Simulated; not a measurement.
Results of a calculation; reference values are marked as such.
Bk2+, 95 electrons, occupied as [Hg] 5f9 6p5 6d1 (not the ground configuration). Code: a radial shooting solver on a logarithmic mesh with Libxc functionals. Model: Dirac Kohn-Sham, HCTH/407, spin-unpolarised, spherical densities, point nucleus; open shells fill j = l - 1/2 first.

Unscreened Slater integrals over Kohn-Sham orbitals (eV). Large and small components are both included. Empty in this configuration: 7s1/2.

integral           value
F0(6d3/2,6d3/2)   9.5511
F2(6d3/2,6d3/2)   5.0045
F0(6d3/2,5f7/2)   11.841
F2(6d3/2,5f7/2)   3.8840
G3(6d3/2,5f7/2)   1.7502
G5(6d3/2,5f7/2)   1.3026
F0(6d3/2,5f5/2)   11.897
F2(6d3/2,5f5/2)   3.7915
G1(6d3/2,5f5/2)   2.2173
G3(6d3/2,5f5/2)   1.6360
F0(6d3/2,6p3/2)   11.152
F2(6d3/2,6p3/2)   5.3488
G1(6d3/2,6p3/2)   6.0988
G3(6d3/2,6p3/2)   3.7872
F0(6d3/2,7s1/2)   8.0711
G2(6d3/2,7s1/2)   3.0302
F0(5f7/2,5f7/2)   20.466
F2(5f7/2,5f7/2)   10.016
F4(5f7/2,5f7/2)   6.4898
F6(5f7/2,5f7/2)   4.7470
F0(5f7/2,5f5/2)   20.780
F2(5f7/2,5f5/2)   10.183
F4(5f7/2,5f5/2)   6.6034
G2(5f7/2,5f5/2)   10.168
G4(5f7/2,5f5/2)   6.5958
G6(5f7/2,5f5/2)   4.8271
F0(5f7/2,6p3/2)   16.085
F2(5f7/2,6p3/2)   6.9956
G2(5f7/2,6p3/2)   4.5864
G4(5f7/2,6p3/2)   3.3710
F0(5f7/2,7s1/2)   9.1508
G3(5f7/2,7s1/2)  0.59781
F0(5f5/2,5f5/2)   21.108
F2(5f5/2,5f5/2)   10.365
F4(5f5/2,5f5/2)   6.7299
F0(5f5/2,6p3/2)   16.224
F2(5f5/2,6p3/2)   6.9372
G2(5f5/2,6p3/2)   4.3959
G4(5f5/2,6p3/2)   3.2544
F0(5f5/2,7s1/2)   9.1784
G3(5f5/2,7s1/2)  0.55892
F0(6p3/2,6p3/2)   14.216
F2(6p3/2,6p3/2)   7.7734
F0(6p3/2,7s1/2)   8.8037
G1(6p3/2,7s1/2)   1.1441
F0(7s1/2,7s1/2)   7.3021

The run behind this took 0.34 s (wall time) on one thread (processor not recorded).
